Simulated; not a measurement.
Problem. These are the eigenvalues of the occupied orbitals of an atom or ion with whole-number occupations (hartree). Method: scalar-relativistic Kohn-Sham, PBE, spin-polarised, spherical densities, point nucleus; computed with a radial shooting solver on a logarithmic mesh with Libxc functionals.

1s down: -5255.472
1s up: -5255.472
2s up: -1015.877
2s down: -1015.877
2p up: -814.3023
2p down: -814.3019
3s up: -263.4684
3s down: -263.4581
3p up: -208.6486
3p down: -208.6376
3d up: -167.6012
3d down: -167.5924
4s up: -70.62262
4s down: -70.61606
4p up: -52.80869
4p down: -52.80335
4d up: -37.16945
4d down: -37.16343
4f up: -21.35420
4f down: -21.34442
5s up: -16.62097
5s down: -16.59056
5p up: -10.92403
5p down: -10.88517
5d up: -5.57679
5d down: -5.53203
6s up: -2.77033
6s down: -2.73196
6p up: -1.46910
6p down: -1.44269
5f up: -0.74330
5f down: -0.70117

Which element is it, and in what charge state? The configuration may be excited. Open shells, if any, are filled with parallel spins first.

Solution. Z = 100, fermium, charge +2: Fm2+ in [Rn] 5f12. The list shows which subshells hold electrons but not how many an open one holds; the 1s level, -5255.5 hartree, gives Z - s = 102.5 by -(Z - s)^2/2, which with screening and relativity narrows Z to a few neighbours, and the depths of the outer levels then fix element, charge and occupations together.

The run behind this took 0.85 s (wall time) on one thread (processor not recorded).
